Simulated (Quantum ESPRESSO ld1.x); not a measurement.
The numbers below are computed, except where a source is named.
All-electron atom: Pu III in [Rn] 5f6. Level of theory: scalar-relativistic Kohn-Sham, PBEsol, spin-unpolarised, spherical densities, point nucleus (ld1.x of Quantum ESPRESSO 7.5).

Unscreened Slater integrals over Kohn-Sham orbitals (cm^-1).

integral    value
F0(5f,5f)  145960
F2(5f,5f)   70697
F4(5f,5f)   45507
F6(5f,5f)   33172
F0(5f,6p)  123070
F2(5f,6p)   56119
G2(5f,6p)   40325
G4(5f,6p)   29093
F0(5f,6s)  141190
G3(5f,6s)   46391
F0(5f,5d)  176450
F2(5f,5d)   80408
F4(5f,5d)   50949
G1(5f,5d)   93461
G3(5f,5d)   57455
G5(5f,5d)   40892
F0(6p,6p)  112130
F2(6p,6p)   61281
F0(6p,6s)  122960
G1(6p,6s)   75932
F0(6p,5d)  137330
F2(6p,5d)   44815
G1(6p,5d)   13046
G3(6p,5d)   12415
F0(6s,6s)  139350
F0(6s,5d)  164370
G2(6s,5d)   28366
F0(5d,5d)  233770
F2(5d,5d)  123760
F4(5d,5d)   84300

Derived for the open shells (J is the average intra-shell exchange parameter used in DFT+U). 5f: F4/F2 = 0.644, F6/F2 = 0.469, J = (286 F2 + 195 F4 + 250 F6)/6435 = 5810 cm^-1.

Run time: the calculation behind this took 0.86 s on one thread of Intel Xeon at 2.6 GHz. The host was shared with other jobs.
